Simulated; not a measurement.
Reactions of CH5AlClFOSi (`O[Si](F)([AlH2])CCl`).

Gas-phase electronic energies from the program, PBE0-D4/def2-TZVP geometries. CBS: MP2 limit from def2 TZ/QZ plus the TZ coupled-cluster correction, frozen cores. This one scheme is used for every species. Functionals use def2-TZVPP. B3LYP here is the variant with VWN-RPA as its local correlation; programs differ in this. Elements past krypton have def2 core potentials. For I, Se outer-core shells are correlated without core-valence functions, which leaves a few kJ/mol of doubt a bond. Scalar relativity is left out up to krypton. Each species was taken in one conformer, which may not be the lowest. Close contacts that the SMILES don't draw, and that count in the energies: Cl···Al 2.57 Å in `O[Si](F)([AlH2])CCl`; Cl···Al 2.48 Å in `[SiH3][CH2][AlH][CH2]Cl`.

```
                                                                                   reaction  CCSD(T)/CBS(def2) (eV)
`O[Si](F)([AlH2])CCl` + `[AlH2][CH2][SiH3]` → `[SiH3][CH2][AlH][CH2]Cl` + `O[SiH](F)[AlH2]`                    0.11
                                   `O[Si](F)([AlH2])CCl` + H–F → `FCCl` + `O[SiH](F)[AlH2]`                    1.16
                       `O[Si](F)([AlH2])CCl` + `[SiH3]P` → `[AlH2][SiH2]P` + `O[SiH](F)CCl`                    0.00
                                  `O[Si](F)([AlH2])CCl` + HI → `[AlH2][I]` + `O[SiH](F)CCl`                   -1.62
        `O[Si](F)([AlH2])CCl` + `N[Si]1(Cl)CO1` → `[AlH2][NH][Si]1(Cl)CO1` + `O[SiH](F)CCl`                   -1.07
                 `O[Si](F)([AlH2])CCl` + `N=C[SeH]` → `[AlH2]/[N]=C\[SeH]` + `O[SiH](F)CCl`                       ?
                  `O[Si](F)([AlH2])CCl` + `CC(C)CF` → `CC(C)[CH2][AlH2]` + `O[Si](F)(F)CCl`                   -2.28
                            `O[Si](F)([AlH2])CCl` + CH₃NH₂ → `C[NH][AlH2]` + `O[SiH](F)CCl`                       ?
                              `O[Si](F)([AlH2])CCl` + `FI` → `[AlH2][I]` + `O[Si](F)(F)CCl`                   -4.89
                   `O[Si](F)([AlH2])CCl` + `O[SiH2]O` → `O[SiH2][O][AlH2]` + `O[SiH](F)CCl`                       ?
```

(1) Fill in the missing values. (Best estimate.)

Largest T1 diagnostic: 0.014, for `[AlH2][SiH2]P`.

## Answers

(1) The calculation gave: `O[Si](F)([AlH2])CCl` + `N=C[SeH]` → `[AlH2]/[N]=C\[SeH]` + `O[SiH](F)CCl`: -0.97 eV; `O[Si](F)([AlH2])CCl` + CH₃NH₂ → `C[NH][AlH2]` + `O[SiH](F)CCl`: -0.98 eV; `O[Si](F)([AlH2])CCl` + `O[SiH2]O` → `O[SiH2][O][AlH2]` + `O[SiH](F)CCl`: -1.64 eV.

Wall times of runs on species here (2 to 16 atoms): PBE0-D4/def2-TZVPP single point (23 runs), 0.15 to 12 s each; PBE0-D4/def2-TZVP relaxation (22 runs), 0.76 s to 2.6 min each; CCSD(T)/def2-TZVPP single point (23 runs), 0.25 s to 27 min each; PBE0-D4/def2-TZVP vibrational analysis (20 runs), 1.2 s to 8.3 min each. They ran on 2 to 4 threads of various AMD EPYC, Arm Neoverse and Intel Xeon processors (where recorded). Some hosts were shared, and the program was a development build.
